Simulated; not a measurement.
A set of 12 reactions (ligand exchange), with CCSD(T)/CBS values in kJ/mol:

```tsv
reaction	ΔE
`[AlH2][Se][SiH3]` + `O[Si](O)(O)F` → `O[Si](O)(F)O[SiH3]` + `[AlH2][SeH]`	-39.0
`C=C[CH2][Al]([F])[Cl]` + CH₃OH → `C[O][Al]([F])[Cl]` + `C=CC`	-128.1
`NC[SiH2][NH][AlH2]` + CH₃OH → `CO[SiH2]CN` + `[NH2][AlH2]`	-38.0
`[GeH3][SiH]1CN1` + `NC#CO` → `NC#C[O][GeH3]` + `C1N[SiH2]1`	-9.9
`OB(O)Br` + `CCS` → `CCSB(O)O` + HBr	12.3
`BNC(C)O` + `O[SiH2]S[SiH3]` → `BO[SiH2]S[SiH3]` + `CC(N)O`	18.8
`BC(F)C[SiH3]` + `OC(S)S` → `OC(S)S[SiH3]` + `BC(C)F`	-66.4
`[NH2][GaH][SiH2][SiH3]` + H₂Se → `[SiH3][SiH2][SeH]` + `[NH2][GaH2]`	-33.2
`C[SiH](N)CN` + `N#CN` → `C[SiH](N)NC#N` + CH₃NH₂	-87.6
`F[SiH2]C1C=NC1` + `C[SiH2]N` → `C[SiH2]N[SiH2]F` + `C1=NCC1`	-81.1
`[NH2][Al]([OH])[SiH3]` + `OC(F)(F)F` → `FC(F)(F)O[SiH3]` + `[NH2][AlH][OH]`	-76.0
`[CH3][Al]([OH])[SiH3]` + `[OH][SnH]([F])[F]` → `[F][SnH]([F])[O][SiH3]` + `[CH3][AlH][OH]`	-93.2
```

Calculated with an electronic-structure code (gas phase, PBE0-D4/def2-TZVP geometries, no zero-point term in ΔE). CBS: MP2 limit from def2 TZ/QZ plus the TZ coupled-cluster correction, frozen cores. This one scheme is used for every species. Functionals use def2-TZVPP. B3LYP here is the variant with VWN-RPA as its local correlation; programs differ in this. def2 core potentials past Kr. For Br, Ga, Ge, Se, Sn outer-core shells are correlated without core-valence functions, which leaves a few kJ/mol of doubt a bond. Scalar relativity is left out up to krypton. Each species was taken in one conformer, which may not be the lowest.

(1) Give the mean, mean absolute and largest difference (level minus CCSD(T)/CBS, kJ/mol) for: PBE-D4, PBE0-D4, ωB97X-V, ωB97M-V, B2PLYP, PBE, r2SCAN, PBE0, B3LYP, MP2/def2-TZVPP, CCSD(T)/def2-TZVPP, HF/def2-QZVPP, HF/CBS(def2), MP2/CBS(def2). (Estimate.)

The largest T1 diagnostic in the set is 0.015, for `[OH][SnH]([F])[F]` (customary mark 0.02).

CCSD(T)/CBS is a level of theory with its own doubt, and the functionals carry their triple-zeta basis error, so these figures describe this set and don't rank the functionals.

Answers

(1) The calculation gave: 
| level | mean | mean absolute | largest |
| --- | --- | --- | --- |
| PBE-D4 | 11.3 | 11.8 | 32.2 |
| PBE0-D4 | 7.9 | 8.2 | 21.8 |
| ωB97X-V | -0.2 | 1.9 | -4.0 |
| ωB97M-V | -0.1 | 2.4 | 5.4 |
| B2PLYP | -2.9 | 3.5 | -9.0 |
| PBE | 11.3 | 11.3 | 33.2 |
| r2SCAN | 2.8 | 3.4 | 10.6 |
| PBE0 | 8.0 | 8.0 | 22.6 |
| B3LYP | -1.5 | 3.6 | -11.0 |
| MP2/def2-TZVPP | -2.2 | 2.9 | -9.1 |
| CCSD(T)/def2-TZVPP | 0.1 | 1.9 | -4.2 |
| HF/def2-QZVPP | -15.9 | 17.7 | -30.0 |
| HF/CBS(def2) | -16.0 | 17.9 | -30.3 |
| MP2/CBS(def2) | -2.3 | 3.9 | -9.4 |

Wall-clock times of runs on species here (2 to 15 atoms): PBE-D4/def2-TZVPP single point (47 runs), 0.4 to 12 s each on 2 to 4 threads, plus one NVIDIA H100 GPU for one of the runs; wB97X-V/def2-TZVPP single point (47 runs), 1 to 15 s each on 2 to 4 threads, plus one NVIDIA H100 GPU for one of the runs; CCSD(T)/def2-QZVPP single point (7 runs), 4.5 to 87 s each on 2 to 4 threads, plus one NVIDIA H100 GPU for one of the runs; CCSD(T)/def2-TZVPP single point (47 runs), 0.89 s to 16 min each on 2 to 4 threads, plus one NVIDIA H100 GPU for one of the runs. They ran on various AMD EPYC, Arm Neoverse and Intel Xeon processors (where recorded). Some hosts and some GPUs were shared with other jobs. The program was a development build.
